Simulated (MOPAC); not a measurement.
Scan of H₃As, singlet: map of symmetric stretch and umbrella angle. Scanned: As-H bond length and angle between the As-H bonds and the threefold axis (90 = planar).

Computed with PM3, restricted, heats of formation run with MOPAC.

Energy in eV above the lowest grid point; x is the As-H bond length (Å), y the angle between the As-H bonds and the threefold axis (90 = planar) (°).

```
|:   .:=*%|
|:   .:=*%|
|:    :=*%|
|:   .:=*%|
|:   .:=#%|
|-. .:-+#@|
|-:.::=*%@|
|=-:--+#@@|
|+=-=+*%@@|
|*==+*#@@@|
|@@@@@@@@@|
```
Scale: ten equal steps from 0.0 (start of ' ') to 3.6 (end of '@'), in the order ' .:-=+*#%@'; x takes the values 1.34, 1.43, 1.50, 1.57, 1.64, 1.71, 1.78, 1.85, 1.90 (left to right), y the values 90.0, 95.2, 99.2, 103.2, 107.2, 111.2, 115.2, 119.2, 123.2, 127.2, 130 (bottom to top).

Values above 3.6 eV are shown as the top step. The bottom row (exactly planar) jumps abruptly above the smooth trend of the other rows, most likely because the SCF ended on a higher electronic state there; it does not give the inversion barrier.

Question: Where are the minima of this surface on the grid?

Answer: Points that lie below all their neighbours on the grid: x = 1.50, y = 123.20 (0.000 eV).
